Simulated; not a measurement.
Reaction (ligand exchange at the Al–Se bond): `[CH3][Al]([OH])[Se][GaH2]` + silanol → `[CH3][Al]([OH])[O][SiH3]` + `[GaH2][SeH]`

Gas-phase electronic energies from the program, PBE0-D4/def2-TZVP geometries. CBS: MP2 limit from def2 TZ/QZ plus the TZ coupled-cluster correction, frozen cores. DFT in def2-TZVPP. For Ga, Se outer-core shells are correlated without core-valence functions, which leaves a few kJ/mol of doubt a bond. Scalar relativity is left out up to krypton. Each species was taken in one conformer, which may not be the lowest. Close contacts that the SMILES don't draw, and that count in the energies: Ga···O 2.10 Å in `[CH3][Al]([OH])[Se][GaH2]`.

Problem. Is it downhill or uphill in electronic energy at CCSD(T)/CBS, and by how much? (An estimate is asked.)

Solution. The calculation gave: Downhill: ΔE = -1.0 kcal/mol.

Problem. What do these levels give: r2SCAN0-D4, CAM-B3LYP-D4, BLYP, r2SCAN0, CCSD/def2-TZVPP, CCSD/CBS(def2)? (Estimate.)

Solution. The program gave: r2SCAN0-D4 -0.3, CAM-B3LYP-D4 -5.0, BLYP -8.5, r2SCAN0 -0.6, CCSD/def2-TZVPP -2.4, CCSD/CBS(def2) -2.2 kcal/mol.

Largest T1 diagnostic among the species: 0.012.

The D4 term adds +1.9 kcal/mol with B3LYP and +1.0 kcal/mol with PBE0; it sums over pairs of atoms, weighted by their polarisabilities, and B3LYP, whose exchange is more repulsive, gets the larger term. From BLYP to BHLYP (50 % exact exchange), in def2-TZVPP and without D4, ΔE moves by +2.9 kcal/mol.

B3LYP here is the variant with VWN-RPA as its local correlation; programs differ in this.

Wall-clock times of runs on species here (5 to 12 atoms): PBE0-D4/def2-TZVPP single point (4 runs), 1 to 7 s each on 2 to 4 threads, plus one NVIDIA H100 GPU for one of the runs; PBE0-D4/def2-TZVP vibrational analysis (4 runs), 22 s to 3.2 min each on 2 to 4 threads, plus one NVIDIA H100 GPU for one of the runs. They ran on AMD EPYC 7R13 or Intel Xeon at 2.6 GHz (where recorded). Some hosts and some GPUs were shared with other jobs. The program was a development build.
